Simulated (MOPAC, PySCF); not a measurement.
System: LiCl, net charge 0, singlet state. SMILES: [Cl-].[Li+]
Coordinates optimised at B3LYP-D3(BJ)/def2-TZVP (unnamed code):
```xyz
2

Li     0.0000     0.0000    -1.7144
Cl     0.0000     0.0000     0.3025
```

Unscaled harmonic wavenumbers (cm⁻¹) in rising order, each level at the stationary point that it reaches from this structure (no distance between atoms moves by over 0.3 Å); the order of modes can differ between levels, and a negative number is imaginary. B3LYP-D3(BJ)/def2-TZVP (PySCF, at the structure above): 651.

PM6 (MOPAC): 638. Zero-point energy 0.9 against 0.9 kcal/mol; where all levels lie over 400 cm⁻¹, the wavenumbers are on average 0.980 times those of B3LYP-D3(BJ)/def2-TZVP.

PM7 (MOPAC): 566. Zero-point energy 0.8 against 0.9 kcal/mol; where all levels lie over 400 cm⁻¹, the wavenumbers are on average 0.870 times those of B3LYP-D3(BJ)/def2-TZVP.
